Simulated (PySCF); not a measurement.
Isomers of C8H14O.

All values: PBE0/pcSseg-1 (PySCF) at GFN2-xTB geometries, gas phase, one conformer each.

(1) Rank by HOMO–LUMO gap, highest first.
A. `[CH3:1][CH2:2][C@H:3]1[CH2:4][CH2:5][CH2:6][CH2:7][C:8]1=[O:9]` with C1–C2–C3–C4 165°, C2–C3–C4–C5 -178°, C3–C4–C5–C6 -59°, C4–C5–C6–C7 57°, C5–C6–C7–C8 -56° (2-ethylcyclohexanone)
B. `[CH2:1]=[CH:2][O:3][C:4](=[CH2:5])[C:6]([CH3:7])([CH3:8])[CH3:9]` with C1–C2–O3–C4 164°, C2–O3–C4–C5 -26°
C. `[CH3:1][O:2][CH2:3][CH:4]=[C:5]1[CH2:6][CH:7]([CH3:8])[CH2:9]1` with C1–O2–C3–C4 69°, O2–C3–C4–C5 -116°
D. `[OH:1][CH2:2][C@@H:3]1[CH2:4][C@H:5]2[CH2:6][CH2:7][C@@H:8]1[CH2:9]2` with H–O1–C2–C3 -61°, O1–C2–C3–C4 59°
E. `[CH3:1][CH2:2]/[C:3]([CH3:4])=[C:5](\[CH3:6])[CH2:7][CH:8]=[O:9]` with C1–C2–C3–C4 85°, C3–C5–C7–C8 -96°, C5–C7–C8–O9 -100°
F. `[C@@H]12O[C@@H](CC1)CC2(C)C`

(2) Rank by HOMO energy, highest first.
A. `[OH:1][CH2:2][C@@H:3]1[CH2:4][C@H:5]2[CH2:6][CH2:7][C@@H:8]1[CH2:9]2` with H–O1–C2–C3 -61°, O1–C2–C3–C4 59°
B. `[CH3:1][CH2:2][CH:3]1[CH2:4][CH2:5][C:6](=[O:7])[CH2:8][CH2:9]1` with C1–C2–C3–C4 -173°, C2–C3–C4–C5 178°, C3–C4–C5–C6 56°, C4–C5–C6–O7 127°, C5–C6–C8–C9 53° (4-ethylcyclohexanone)
C. `[CH2:1]=[C:2]1[CH2:3][CH2:4][CH2:5][C@@H:6]([CH2:7][OH:8])[CH2:9]1` with C5–C6–C7–O8 -61°, C6–C7–O8–H -58°, C1–C2–C3–C4 -123°, C2–C3–C4–C5 -56°, C3–C4–C5–C6 59°, C4–C5–C6–C7 179°
D. `[CH2:1]=[CH:2][O:3][C:4](=[CH2:5])[C:6]([CH3:7])([CH3:8])[CH3:9]` with C1–C2–O3–C4 164°, C2–O3–C4–C5 -26°
E. `[OH:1][C@@H:2]1[CH2:3][CH2:4][CH2:5][C:6]2([CH2:7][CH2:8]2)[CH2:9]1` with H–O1–C2–C3 61°, O1–C2–C3–C4 178°, C2–C3–C4–C5 58°, C3–C4–C5–C6 -57°, C4–C5–C6–C7 -158°
F. `[CH3:1][O:2]/[CH:3]=[CH:4]/[CH:5]1[CH2:6][CH2:7][CH2:8][CH2:9]1` with C1–O2–C3–C4 1°, C3–C4–C5–C6 -7°, C4–C5–C6–C7 -166°, C5–C6–C7–C8 34°, C6–C7–C8–C9 -11°, C7–C8–C9–C5 -16°

(3) Rank by LUMO energy, highest first.
A. `[CH3:1][CH2:2][C@H:3]1[CH2:4][CH2:5][CH2:6][CH2:7][C:8]1=[O:9]` with C1–C2–C3–C4 165°, C2–C3–C4–C5 -178°, C3–C4–C5–C6 -59°, C4–C5–C6–C7 57°, C5–C6–C7–C8 -56° (2-ethylcyclohexanone)
B. `[CH2:1]=[C:2]1[CH2:3][CH2:4][CH2:5][C@@H:6]([CH2:7][OH:8])[CH2:9]1` with C5–C6–C7–O8 -61°, C6–C7–O8–H -58°, C1–C2–C3–C4 -123°, C2–C3–C4–C5 -56°, C3–C4–C5–C6 59°, C4–C5–C6–C7 179°
C. `[CH3:1][O:2]/[CH:3]=[CH:4]/[CH:5]1[CH2:6][CH2:7][CH2:8][CH2:9]1` with C1–O2–C3–C4 1°, C3–C4–C5–C6 -7°, C4–C5–C6–C7 -166°, C5–C6–C7–C8 34°, C6–C7–C8–C9 -11°, C7–C8–C9–C5 -16°
D. `CC1(C)C[C@@H]2CC[C@H]1O2`
E. `[CH2:1]=[CH:2][O:3][C:4](=[CH2:5])[C:6]([CH3:7])([CH3:8])[CH3:9]` with C1–C2–O3–C4 164°, C2–O3–C4–C5 -26°
F. `[CH3:1][CH2:2]/[C:3]([CH3:4])=[C:5](\[CH3:6])[CH2:7][CH:8]=[O:9]` with C1–C2–C3–C4 85°, C3–C5–C7–C8 -96°, C5–C7–C8–O9 -100°

## Answers

(1) F (8.70 eV), D (8.55 eV), C (7.13 eV), B (6.76 eV), A (6.57 eV), E (5.91 eV).

(2) F (-6.33 eV), D (-6.51 eV), B (-6.93 eV), C (-7.09 eV), E (-7.26 eV), A (-7.49 eV).

(3) D (1.33 eV), C (1.16 eV), B (0.48 eV), E (0.25 eV), A (-0.39 eV), F (-0.68 eV).

All values together:

```tsv
SMILES	μ (D)	HOMO (eV)	LUMO (eV)	lowest IAO charge (e)	highest IAO charge (e)	lowest Hirshfeld charge (e)	highest Hirshfeld charge (e)
COCC=C1CC(C)C1	2.05	-7.00	0.13	-0.418 (C)	+0.155 (H)	-0.153 (O)	+0.048 (H)
CC(=O)C1CCCCC1	2.71	-7.08	-0.36	-0.478 (C)	+0.390 (C)	-0.219 (O)	+0.177 (C)
CC/C(C)=C(\C)CC=O	3.11	-6.59	-0.68	-0.429 (C)	+0.274 (C)	-0.229 (O)	+0.133 (C)
CCC1CCC(=O)CC1	3.35	-6.93	-0.36	-0.417 (C)	+0.392 (C)	-0.244 (O)	+0.169 (C)
OC[C@@H]1C[C@H]2CC[C@@H]1C2	1.56	-7.49	1.06	-0.544 (O)	+0.339 (H)	-0.220 (O)	+0.153 (H)
C=C(C(C)=O)C(C)(C)C	2.62	-7.15	-0.82	-0.471 (C)	+0.389 (C)	-0.215 (O)	+0.175 (C)
CC[C@H]1CCCCC1=O	3.00	-6.96	-0.39	-0.418 (C)	+0.386 (C)	-0.222 (O)	+0.173 (C)
CO/C=C/C1CCCC1	1.09	-6.33	1.16	-0.329 (O)	+0.161 (H)	-0.117 (O)	+0.053 (H)
C=COC(=C)C(C)(C)C	0.78	-6.51	0.25	-0.419 (C)	+0.206 (C)	-0.148 (C)	+0.088 (C)
C=C1CCC[C@@H](CO)C1	1.10	-7.09	0.48	-0.548 (O)	+0.344 (H)	-0.227 (O)	+0.163 (H)
CC1(C)C[C@@H]2CC[C@H]1O2	1.55	-7.37	1.33	-0.417 (C)	+0.147 (H)	-0.148 (O)	+0.047 (H)
O[C@@H]1CCCC2(CC2)C1	1.67	-7.26	1.40	-0.552 (O)	+0.340 (H)	-0.231 (O)	+0.157 (H)
```

Conformers: `[CH3:1][O:2][CH2:3][CH:4]=[C:5]1[CH2:6][CH:7]([CH3:8])[CH2:9]1` with C1–O2–C3–C4 69°, O2–C3–C4–C5 -116°; `[CH3:1][C:2](=[O:3])[CH:4]1[CH2:5][CH2:6][CH2:7][CH2:8][CH2:9]1` with C1–C2–C4–C5 52°, C2–C4–C5–C6 68°, C4–C5–C6–C7 59°, C5–C6–C7–C8 -59°, C6–C7–C8–C9 57°; `[CH3:1][CH2:2]/[C:3]([CH3:4])=[C:5](\[CH3:6])[CH2:7][CH:8]=[O:9]` with C1–C2–C3–C4 85°, C3–C5–C7–C8 -96°, C5–C7–C8–O9 -100°; `[CH3:1][CH2:2][CH:3]1[CH2:4][CH2:5][C:6](=[O:7])[CH2:8][CH2:9]1` with C1–C2–C3–C4 -173°, C2–C3–C4–C5 178°, C3–C4–C5–C6 56°, C4–C5–C6–O7 127°, C5–C6–C8–C9 53°; `[OH:1][CH2:2][C@@H:3]1[CH2:4][C@H:5]2[CH2:6][CH2:7][C@@H:8]1[CH2:9]2` with H–O1–C2–C3 -61°, O1–C2–C3–C4 59°; `[CH2:1]=[C:2]([C:3]([CH3:4])=[O:5])[C:6]([CH3:7])([CH3:8])[CH3:9]` with C1–C2–C3–C4 61°; `[CH3:1][CH2:2][C@H:3]1[CH2:4][CH2:5][CH2:6][CH2:7][C:8]1=[O:9]` with C1–C2–C3–C4 165°, C2–C3–C4–C5 -178°, C3–C4–C5–C6 -59°, C4–C5–C6–C7 57°, C5–C6–C7–C8 -56°; `[CH3:1][O:2]/[CH:3]=[CH:4]/[CH:5]1[CH2:6][CH2:7][CH2:8][CH2:9]1` with C1–O2–C3–C4 1°, C3–C4–C5–C6 -7°, C4–C5–C6–C7 -166°, C5–C6–C7–C8 34°, C6–C7–C8–C9 -11°, C7–C8–C9–C5 -16°; `[CH2:1]=[CH:2][O:3][C:4](=[CH2:5])[C:6]([CH3:7])([CH3:8])[CH3:9]` with C1–C2–O3–C4 164°, C2–O3–C4–C5 -26°; `[CH2:1]=[C:2]1[CH2:3][CH2:4][CH2:5][C@@H:6]([CH2:7][OH:8])[CH2:9]1` with C5–C6–C7–O8 -61°, C6–C7–O8–H -58°, C1–C2–C3–C4 -123°, C2–C3–C4–C5 -56°, C3–C4–C5–C6 59°, C4–C5–C6–C7 179°; `[OH:1][C@@H:2]1[CH2:3][CH2:4][CH2:5][C:6]2([CH2:7][CH2:8]2)[CH2:9]1` with H–O1–C2–C3 61°, O1–C2–C3–C4 178°, C2–C3–C4–C5 58°, C3–C4–C5–C6 -57°, C4–C5–C6–C7 -158°.

Run times: 12 timed runs behind this (PBE0/pcSseg-1 NMR shielding; inputs of 23 atoms) took 42 s to 2.3 min of wall time each (median 55 s), on one thread of various Arm Neoverse and Intel Xeon processors (where recorded). Some hosts were shared with other jobs, which can slow a run.
